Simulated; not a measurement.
Two members of one family (Oligo(selenophene)), computed with an electronic-structure code in the gas phase. Binding counts from free atoms in the multiplicity of their measured ground term, without zero-point energy. Sets without diffuse functions give affinities that are too small. A dash marks a value that wasn't run or was left out as unsound. The structures are stationary points that may keep the symmetry of their start. Remarks come from the PBE and PBE0 runs and from stability tests at other levels; not every state was tested. A HOMO above zero means that the electron is unbound at that level and held by the basis, or that self-interaction error raises the level; the energy of removing that electron tells which.

First: c1c[se]c(-c2ccc(-c3ccc(-c4ccc[se]4)[se]3)[se]2)c1 (singlet, charge 0, PBE-D4/def2-SVP geometry).

```csv
atom,x (Å),y (Å),z (Å)
C1,1.4304,-4.8791,4.7001
C2,2.3210,-5.6969,4.0385
Se3,2.6606,-5.0875,2.3042
C4,1.4626,-3.6545,2.6518
C5,1.1858,-2.6543,1.6542
C6,1.6875,-2.5399,0.3599
C7,1.2244,-1.4351,-0.3938
C8,0.3195,-0.5915,0.2484
C9,-0.3201,0.5941,-0.2458
C10,-1.2243,1.4389,0.3961
C11,-1.6882,2.5433,-0.3580
C12,-1.1858,2.6555,-1.6532
C13,-1.4632,3.6541,-2.6522
C14,-0.9608,3.7625,-3.9455
C15,-1.4296,4.8760,-4.7018
C16,-2.3210,5.6948,-4.0421
Se17,-2.6605,5.0881,-2.3065
Se18,0.0122,1.2267,-2.0050
Se19,-0.0128,-1.2264,2.0080
C20,0.9602,-3.7653,3.9455
H21,1.1072,-5.0751,5.7327
H22,2.8104,-6.6041,4.4151
H23,2.4038,-3.2715,-0.0467
H24,1.5538,-1.2471,-1.4275
H25,-1.5530,1.2515,1.4303
H26,-2.4030,3.2749,0.0485
H27,-0.2460,3.0302,-4.3514
H28,-1.1065,5.0693,-5.7357
H29,-2.8105,6.6017,-4.4205
H30,0.2460,-3.0332,4.3525
```

```tsv
level	HOMO (eV)	LUMO (eV)	gap (eV)	vertical IE (eV)	vertical EA (eV)	vertical triplet (eV)	binding per atom (eV)
PBE-D4/def2-SVP	-4.52	-2.81	1.71	–	–	–	5.28
PBE-D4/def2-TZVP	-4.58	-2.92	1.66	6.26	1.37	1.48	5.20
r2SCAN-D4/def2-TZVP	-4.70	-2.91	1.78	–	–	–	5.01
PBE0-D4/def2-SVP	-5.32	-2.32	2.99	–	–	–	5.13
PBE0-D4/def2-TZVP	-5.32	-2.39	2.93	6.44	1.35	1.59	5.06
```

Remarks: HOMO above zero (-1 doublet).

Second: c1c[se]c(-c2ccc(-c3ccc(-c4ccc(-c5ccc[se]5)[se]4)[se]3)[se]2)c1 (singlet, charge 0, PBE-D4/def2-SVP geometry).

Cartesian coordinates in Å:
```
C 0.299 9.058 0.941
C -0.300 9.206 -0.293
Se -0.654 7.551 -1.084
C 0.101 6.731 0.450
C 0.196 5.299 0.596
C 0.720 4.583 1.672
C 0.688 3.175 1.555
C 0.137 2.666 0.378
C -0.033 1.300 -0.024
C -0.586 0.789 -1.200
C -0.616 -0.620 -1.312
C -0.089 -1.334 -0.236
C 0.021 -2.753 -0.055
C 0.550 -3.461 1.025
C 0.522 -4.871 0.917
C -0.030 -5.388 -0.253
C -0.196 -6.761 -0.647
C -0.745 -7.280 -1.817
C -0.768 -8.702 -1.913
C -0.241 -9.369 -0.828
Se 0.363 -8.182 0.484
Se -0.593 -3.967 -1.379
Se 0.527 -0.128 1.095
Se -0.418 4.099 -0.736
C 0.519 7.711 1.349
H 0.585 9.920 1.562
H -0.565 10.138 -0.808
H 1.132 5.089 2.557
H 1.075 2.510 2.342
H -0.975 1.451 -1.989
H -1.030 -1.131 -2.196
H 0.963 -2.946 1.906
H 0.913 -5.528 1.711
H -1.133 -6.626 -2.613
H -1.175 -9.231 -2.788
H -0.154 -10.452 -0.679
H 0.989 7.453 2.310
```

What does the change do? Estimate second minus first.


```json
{"level": "PBE-D4/def2-SVP", "Δ HOMO (eV)": "0.09", "Δ LUMO (eV)": "-0.12", "Δ gap (eV)": "-0.21", "Δ vertical IE (eV)": "–", "Δ vertical EA (eV)": "–", "Δ vertical triplet (eV)": "–", "Δ binding per atom (eV)": "0.04"}
{"level": "PBE-D4/def2-TZVP", "Δ HOMO (eV)": "0.09", "Δ LUMO (eV)": "-0.11", "Δ gap (eV)": "-0.21", "Δ vertical IE (eV)": "-0.27", "Δ vertical EA (eV)": "0.28", "Δ vertical triplet (eV)": "-0.17", "Δ binding per atom (eV)": "0.04"}
{"level": "r2SCAN-D4/def2-TZVP", "Δ HOMO (eV)": "0.10", "Δ LUMO (eV)": "-0.12", "Δ gap (eV)": "-0.22", "Δ vertical IE (eV)": "–", "Δ vertical EA (eV)": "–", "Δ vertical triplet (eV)": "–", "Δ binding per atom (eV)": "0.03"}
{"level": "PBE0-D4/def2-SVP", "Δ HOMO (eV)": "0.12", "Δ LUMO (eV)": "-0.16", "Δ gap (eV)": "-0.28", "Δ vertical IE (eV)": "–", "Δ vertical EA (eV)": "–", "Δ vertical triplet (eV)": "–", "Δ binding per atom (eV)": "0.04"}
{"level": "PBE0-D4/def2-TZVP", "Δ HOMO (eV)": "0.13", "Δ LUMO (eV)": "-0.15", "Δ gap (eV)": "-0.28", "Δ vertical IE (eV)": "-0.25", "Δ vertical EA (eV)": "0.26", "Δ vertical triplet (eV)": "-0.14", "Δ binding per atom (eV)": "0.04"}
```

Wall times with 30 to 37 atoms in the input: PBE-D4/def2-SVP single point (2 runs), 3.7 to 3.8 s each; PBE0-D4/def2-SVP single point (2 runs), 3.7 to 4.2 s each; r2SCAN-D4/def2-TZVP single point (2 runs), 6.5 to 7.5 s each; PBE-D4/def2-TZVP single point (8 runs), 5 to 12 s each; PBE0-D4/def2-TZVP single point (8 runs), 6 to 33 s each; PBE-D4/def2-SVP relaxation (2 runs), 11 to 26 s each. They ran on one NVIDIA H100 GPU, with 2 threads of AMD EPYC 7R13. Launch command of the longest: `dft run in.yaml --threads 2 --pin off --events-out ev --progress --plain --max-ram 22528MiB --backend cuda --devices 0, --max-vram 18GiB`. Each time covers all that its run computed. The hosts and some GPUs were shared, and the program was a development build.
